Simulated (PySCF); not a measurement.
Members of one series of related molecules.

All values: PBE0/pcSseg-1 (PySCF) at GFN2-xTB geometries, gas phase, one conformer each.

Question: Rank by dipole moment, highest first.
A. `[CH3:1][CH2:2][CH2:3]/[CH:4]=[CH:5]\[SiH2:6][S:7][SiH3:8]` with C1–C2–C3–C4 -61°, C2–C3–C4–C5 -94°, C4–C5–Si6–S7 -65°, C5–Si6–S7–Si8 -56°
B. `[CH3:1][CH:2]([CH3:3])[O:4]/[CH:5]=[CH:6]\[SiH2:7][S:8][SiH3:9]` with C1–C2–O4–C5 156°, C2–O4–C5–C6 -176°, C5–C6–Si7–S8 -85°, C6–Si7–S8–Si9 52°
C. `[F:1][C:2]([F:3])([F:4])/[CH:5]=[CH:6]\[SiH2:7][S:8][SiH3:9]` with C5–C6–Si7–S8 171°, C6–Si7–S8–Si9 -177°
D. `[F:1][CH2:2]/[CH:3]=[CH:4]\[SiH2:5][S:6][SiH3:7]` with F1–C2–C3–C4 0°, C3–C4–Si5–S6 180°, C4–Si5–S6–Si7 180°
E. `[SiH3:1][S:2][SiH2:3]/[CH:4]=[CH:5]\[c:6]1[cH:7][cH:8][cH:9][s:10]1` with Si1–S2–Si3–C4 69°, S2–Si3–C4–C5 169°, C4–C5–C6–C7 7°

Answer: B (4.75 D), D (2.71 D), E (2.45 D), A (2.14 D), C (1.03 D).

Question: Rank by LUMO energy, lowest first.
A. `CC/C=C\[SiH2]S[SiH3]`
B. `CC(C)O/C=C\[SiH2]S[SiH3]`
C. `FC(F)(F)/C=C\[SiH2]S[SiH3]`
D. `[SiH3]S[SiH2]/C=C\c1cccs1`
E. `OC/C=C\[SiH2]S[SiH3]`
F. `CCC/C=C\[SiH2]S[SiH3]`

Answer: D (-1.75 eV), C (-1.59 eV), E (-1.07 eV), F (-0.94 eV), A (-0.59 eV), B (-0.45 eV).

All values together:

```tsv
SMILES	formula	μ (D)	HOMO (eV)	LUMO (eV)	lowest IAO charge (e)	highest IAO charge (e)	lowest Hirshfeld charge (e)	highest Hirshfeld charge (e)
[SiH3]S[SiH2]/C=C\c1cccs1	C6H10S2Si2	2.45	-6.65	-1.75	-0.457 (C)	+0.677 (Si)	-0.188 (S)	+0.307 (Si)
CC/C=C\[SiH2]S[SiH3]	C4H12SSi2	2.68	-7.17	-0.59	-0.461 (C)	+0.677 (Si)	-0.190 (S)	+0.309 (Si)
CC(C)O/C=C\[SiH2]S[SiH3]	C5H14OSSi2	4.75	-6.78	-0.45	-0.530 (C)	+0.698 (Si)	-0.196 (S)	+0.302 (Si)
OC/C=C\[SiH2]S[SiH3]	C3H10OSSi2	2.67	-7.45	-1.07	-0.541 (O)	+0.679 (Si)	-0.233 (O)	+0.317 (Si)
FC(F)(F)/C=C\[SiH2]S[SiH3]	C3H7F3SSi2	1.03	-7.44	-1.59	-0.443 (S)	+0.793 (C)	-0.186 (S)	+0.306 (Si)
FC/C=C\[SiH2]S[SiH3]	C3H9FSSi2	2.71	-7.03	-0.65	-0.458 (S)	+0.703 (Si)	-0.199 (S)	+0.294 (Si)
CCC/C=C\[SiH2]S[SiH3]	C5H14SSi2	2.14	-7.09	-0.94	-0.469 (C)	+0.673 (Si)	-0.183 (S)	+0.317 (Si)
```

Conformers: `[SiH3:1][S:2][SiH2:3]/[CH:4]=[CH:5]\[c:6]1[cH:7][cH:8][cH:9][s:10]1` with Si1–S2–Si3–C4 69°, S2–Si3–C4–C5 169°, C4–C5–C6–C7 7°; `[CH3:1][CH2:2]/[CH:3]=[CH:4]\[SiH2:5][S:6][SiH3:7]` with C1–C2–C3–C4 -109°, C3–C4–Si5–S6 177°, C4–Si5–S6–Si7 66°; `[CH3:1][CH:2]([CH3:3])[O:4]/[CH:5]=[CH:6]\[SiH2:7][S:8][SiH3:9]` with C1–C2–O4–C5 156°, C2–O4–C5–C6 -176°, C5–C6–Si7–S8 -85°, C6–Si7–S8–Si9 52°; `[OH:1][CH2:2]/[CH:3]=[CH:4]\[SiH2:5][S:6][SiH3:7]` with H–O1–C2–C3 67°, O1–C2–C3–C4 -99°, C3–C4–Si5–S6 59°, C4–Si5–S6–Si7 175°; `[F:1][C:2]([F:3])([F:4])/[CH:5]=[CH:6]\[SiH2:7][S:8][SiH3:9]` with C5–C6–Si7–S8 171°, C6–Si7–S8–Si9 -177°; `[F:1][CH2:2]/[CH:3]=[CH:4]\[SiH2:5][S:6][SiH3:7]` with F1–C2–C3–C4 0°, C3–C4–Si5–S6 180°, C4–Si5–S6–Si7 180°; `[CH3:1][CH2:2][CH2:3]/[CH:4]=[CH:5]\[SiH2:6][S:7][SiH3:8]` with C1–C2–C3–C4 -61°, C2–C3–C4–C5 -94°, C4–C5–Si6–S7 -65°, C5–Si6–S7–Si8 -56°.

Timing: 7 timed runs behind this (PBE0/pcSseg-1 NMR shielding; inputs of 16 to 23 atoms) took 15 s to 1.9 min of wall time each (median 57 s), on one thread of various AMD EPYC, Arm Neoverse and Intel Xeon processors. The hosts were shared with other jobs.
